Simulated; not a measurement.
Values are calculated unless marked as measured or tabulated.
Ts, 117 electrons, occupied as [Rn] 5f14 6d10 7s2 7p5 (a chosen configuration; the ground configuration is not known).

Code: a radial shooting solver on a logarithmic mesh with Libxc functionals. Model: Dirac Kohn-Sham, BLYP, spin-unpolarised, spherical densities, finite nucleus; open shells are shared between the two j in proportion to 2j + 1; Fermi nuclear charge, rms radius 6.13 fm (estimated from 0.836 A^(1/3) + 0.57 fm).

Energy parts (hartree):
total: -53528.6456
kinetic: 80802.8928
electron-nucleus: -152274.9564
Hartree: 18716.4997
exchange-correlation: -773.0817

Orbitals (lengths in bohr, moments of r in powers of bohr; r(max) is where P^2 peaks; r(90%) holds 90 % of the orbital's charge):
orbital     occ.  eigenvalue (hartree)    r(max)  r(90%)      <r^4>
1s1/2          2             -7945.753  0.004635  0.0173  4.665e-08
2s1/2          2             -1651.662   0.03164  0.0600  5.386e-06
2p1/2          2             -1618.364   0.01977  0.0499  2.684e-06
2p3/2          4             -1102.800   0.03280  0.0692  9.590e-06
3s1/2          2             -447.5273   0.09198   0.147  0.0001971
3p1/2          2             -429.4093   0.08293   0.139  0.0001551
3p3/2          4             -303.7657    0.1080   0.174  0.0003867
3d3/2          4             -273.5949   0.08126   0.154  0.0002301
3d5/2          6             -253.4615   0.08720   0.162  0.0002867
4s1/2          2             -131.0432    0.2042   0.304   0.003684
4p1/2          2             -121.7399    0.1978   0.300   0.003475
4p3/2          4             -85.40574    0.2432   0.364   0.007556
4d3/2          4             -70.57329    0.2292   0.359   0.007030
4d5/2          6             -65.02226    0.2404   0.375   0.008395
4f5/2          6             -45.62944    0.1952   0.355   0.006617
4f7/2          8             -43.97247    0.1999   0.362   0.007182
5s1/2          2             -35.81141    0.4047   0.584    0.05157
5p1/2          2             -31.48634    0.4061   0.594    0.05487
5p3/2          4             -20.73326    0.4896   0.717     0.1167
5d3/2          4             -14.34219    0.5022   0.763     0.1475
5d5/2          6             -12.87469    0.5246   0.798     0.1769
6s1/2          2              -7.45246    0.7867    1.16     0.7942
6p1/2          2              -5.77456    0.8167    1.22     0.9927
5f5/2          6              -5.22335    0.5516   0.924     0.3149
5f7/2          8              -4.88715    0.5632   0.945     0.3458
6p3/2          4              -3.26130     1.003    1.53      2.424
6d3/2          4              -1.24400     1.149    1.91      5.843
6d5/2          6              -1.01436     1.213    2.04      7.706
7s1/2          2              -0.87314     1.686    2.70      23.40
7p1/2    1.66667              -0.45374     1.892    3.24      48.22
7p3/2    3.33333              -0.17142     2.579    4.77      226.1

The highest occupied level is 7p3/2 at -4.664 eV. The density falls to 0.001 e/bohr^3 at r = 4.93 bohr. The electron density at the nucleus is 5.553e+07 e/bohr^3. Summed over all electrons, <r^2> = 99.26 bohr^2, which gives a Langevin (diamagnetic) susceptibility term of -78.6 x 10^-6 cm^3/mol.

Run time: the calculation behind this took 0.27 s of wall time on one thread (processor not recorded).
